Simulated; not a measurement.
The numbers below are computed, except where a source is named.
Species: At3+. Configuration: [Hg] 6p2. Code: a radial shooting solver on a logarithmic mesh with Libxc functionals. Model: Dirac Kohn-Sham, LDA (Slater exchange, Perdew-Wang correlation), spin-unpolarised, spherical densities, finite nucleus; open shells fill j = l - 1/2 first; Fermi nuclear charge, rms radius 5.5391 fm.

Radial electron density D(r) = 4 pi r^2 rho(r):

r (bohr),D(r) (e/bohr)
0.001451,25.25
0.001966,37.31
0.002644,52.93
0.003555,72.16
0.004817,93.91
0.006477,113.2
0.008778,125.3
0.0118,125.3
0.01587,116.6
0.0215,112.3
0.02891,127.2
0.03918,154.1
0.05268,158.4
0.07083,135.1
0.09599,133.3
0.1291,153.2
0.1749,122.6
0.2352,89.31
0.3162,104.5
0.4285,82.11
0.5761,41.18
0.7807,29.22
1.05,20.13
1.411,9.868
1.913,4.315
2.572,1.473
3.485,0.2388
4.686,0.01448
6.3,0.0002287

D(r) has 4 maxima, at r = 0.0101, 0.0471, 0.131, 0.332 bohr, and minima at 0.0202, 0.0838, 0.237 bohr, inside which lie 2.04, 11.03, 30.16 electrons.

The run behind this needed 0.22 s on one thread (processor not recorded).
